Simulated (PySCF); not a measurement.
H6O3SSi2 (SMILES O[Si](O)(O)S[SiH3]), singlet, geometry from GFN2-xTB; CASSCF(2,3)/STO-3G (PySCF).

A correct input:

Input for PySCF:
```python
from pyscf import gto, scf, mcscf
import numpy

mol = gto.M(
    atom='''
Si    1.68532072    0.18143558   -1.59562768
S     0.12645914   -1.08300550   -0.85179735
Si   -0.63890822    0.12875635    0.73301217
O    -2.16328847   -0.31822584    1.06451836
O    -0.46558064    1.65316211    0.21501798
O     0.19502304    0.00795988    2.11565240
H     2.54363274    0.58071088   -0.48796240
H     2.36468384   -0.70614557   -2.52720399
H     1.09149202    1.33302006   -2.25900249
H    -2.76478476   -0.53676565    0.35819530
H    -0.58053317    2.36848657    0.83640411
H     0.14315635   -0.79707425    2.62343444
''',
    basis='sto-3g',
    verbose=3,
)

mf = scf.RHF(mol)
mf.kernel()
mc = mcscf.CASSCF(mf, 3, 2)
mc.fix_spin_(ss=0.0)
mc.kernel()
occ = numpy.linalg.eigvalsh(mc.fcisolver.make_rdm1(mc.ci, mc.ncas, mc.nelecas))[::-1]
ss = mc.fcisolver.spin_square(mc.ci, mc.ncas, mc.nelecas)[0]
print('natural occupations', occ.round(4), ' <S^2>', round(ss, 4))
```

It converges to -1189.50027 Eh.

Edit:
```diff
 mf.kernel()
-mc = mcscf.CASSCF(mf, 3, 2)
+mc = mcscf.CASSCF(mf, 3, 3)
 mc.fix_spin_(ss=0.0)
```

Q: What happens when this is run?

A: The active electrons leave an odd number for the core. The run stops with an error: `AssertionError`.

Edit:
```diff
 mc.fix_spin_(ss=0.0)
+mc.max_cycle_macro = 1
 mc.kernel()
```

Q: What happens when this is run?

A: max_cycle_macro is too small. The run doesn't converge: `natural occupations [1.9985e+00 1.0000e-03 4.0000e-04]  <S^2> 0.0`.

Edit:
```diff
 mf.kernel()
-mc = mcscf.CASSCF(mf, 3, 2)
+mc = mcscf.CASSCF(mf, 49, 2)
 mc.fix_spin_(ss=0.0)
```

Q: What happens when this is run?

A: The active space reaches past the basis. The run stops with an error: `AssertionError`.
